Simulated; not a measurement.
The europium ion Eu2+, 61 electrons, occupied as [Kr] 4d10 4f7 5s1.5 5p6 6p0.5 (fractional occupations, a model configuration). Method: Dirac Kohn-Sham, revPBE, spin-unpolarised, spherical densities, finite nucleus; open shells fill j = l - 1/2 first; Fermi nuclear charge, rms radius 5.1115 fm; computed with a radial shooting solver on a logarithmic mesh with Libxc functionals.

Normalised radial functions P(r) = r R(r) (large component), r in bohr:

r	5s1/2	6p1/2	6p3/2
0.002009	0.0715	0.0023	0.0008
0.003195	0.0992	0.0042	0.0019
0.005082	0.1299	0.0079	0.0044
0.008082	0.1541	0.0149	0.0099
0.01285	0.1498	0.0278	0.0209
0.02044	0.0832	0.0482	0.0400
0.03251	-0.0657	0.0716	0.0651
0.05171	-0.2283	0.0762	0.0773
0.08224	-0.1879	0.0230	0.0360
0.1319	0.1824	-0.0839	-0.0691
0.2097	0.3333	-0.0928	-0.1012
0.3335	-0.2668	0.0930	0.0688
0.5304	-0.4431	0.1403	0.1528
0.8436	0.5559	-0.1611	-0.1229
1.342	0.9905	-0.2585	-0.2741
2.134	0.4359	0.1681	0.1013
3.394	0.0558	0.5623	0.5343
5.397	0.0014	0.3946	0.4214
8.584	0.0000	0.0766	0.0913
13.65	0.0000	0.0022	0.0030

5s1/2: eigenvalue -61.302 eV, 4 radial nodes at r = 0.0272, 0.108, 0.282, 0.671 bohr, <r> = 1.37 bohr, 90 % of the charge inside 1.97 bohr. 6p1/2: eigenvalue -11.381 eV, 4 radial nodes at r = 0.0918, 0.273, 0.679, 1.85 bohr, <r> = 4.13 bohr, 90 % of the charge inside 5.93 bohr. 6p3/2 (empty): eigenvalue -10.866 eV, 4 radial nodes at r = 0.0985, 0.288, 0.714, 1.95 bohr, <r> = 4.31 bohr, 90 % of the charge inside 6.18 bohr.

Time and hardware: the run behind this took 0.17 s of wall time on one thread (processor not recorded).
